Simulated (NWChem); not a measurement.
System: C₃H₄O₃; SMILES CC1OC(=O)O1

```xyz
10

C     -0.4964     2.0071     0.0000
C      0.4532     0.8540     0.0000
O      0.2034    -0.1247     1.0098
C     -0.0111    -1.0102     0.0000
O     -0.2840    -2.1549     0.0000
O      0.2034    -0.1247    -1.0098
H     -0.3287     2.6271    -0.8923
H     -1.5341     1.6459     0.0000
H     -0.3287     2.6271     0.8923
H      1.5142     1.1535     0.0000
```
Atoms are numbered in this order, from 1.

Level: PBE0/def2-SVP (NWChem), optimised geometry, unscaled harmonic frequencies. 

```
frequency (cm⁻¹)  IR intensity (km/mol)
----------------  ---------------------
159                                 0.3
228                                 0.1
340                                 0.2
501                                 4.5
572                                 0.3
778                                12.6
809                                16.4
895                                 0.3
922                                50.7
1026                                7.7
1100                               53.8
1153                               33.8
1159                              102.6
1192                              106.8
1366                              140.8
1377                                6.0
1429                               66.7
1455                                0.0
1465                               42.8
2067                              717.3
3076                                1.1
3113                               22.9
3183                                1.3
3190                                3.5
```

```json
{
 "zero_point_energy": "46.5 kcal/mol",
 "thermal correction to the enthalpy at 298.15 K (with zero-point energy)": "50.4 kcal/mol",
 "heat capacity Cv": "17.7 cal/(mol K)",
 "entropy at 298.15 K and 1 atm (symmetry number 1)": "73.0 cal/(mol K)",
 "dipole_moment": "4.31 D"
}
```

Rigid rotor and harmonic oscillator.
